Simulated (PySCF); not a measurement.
Finite-field polarisability of Rb⁺ (rubidium, charge +1)

[Kr], closed-shell 1S. Calculation: PySCF 2.14, in x2c-TZVPPall with one added diffuse shell each of s, p, d, f type (9s7p7d3f1g, 95 functions); the spin-free X2C one-electron Hamiltonian (Gaussian nucleus). Frozen: [Ar] 3d10. Energy changes in a uniform field (μhartree):

```tsv
axis	F (au)	HF	MP2	CCSD	CCSD(T)
x	0.0048	-101.077	-103.402	-103.364	-103.654
x	0.0096	-404.397	-413.708	-413.554	-414.715
```

Problem. Derive α along x at CCSD(T) from the two fields.

Solution. With ΔE = −αF²/2 − γF⁴/24, α = −(16 ΔE(F) − ΔE(2F))/(6F²) = 8.997 bohr³.

Problem. And the mean polarisability at each level?

Solution. HF 8.773, MP2 8.975, CCSD 8.972, CCSD(T) 8.997 bohr³.
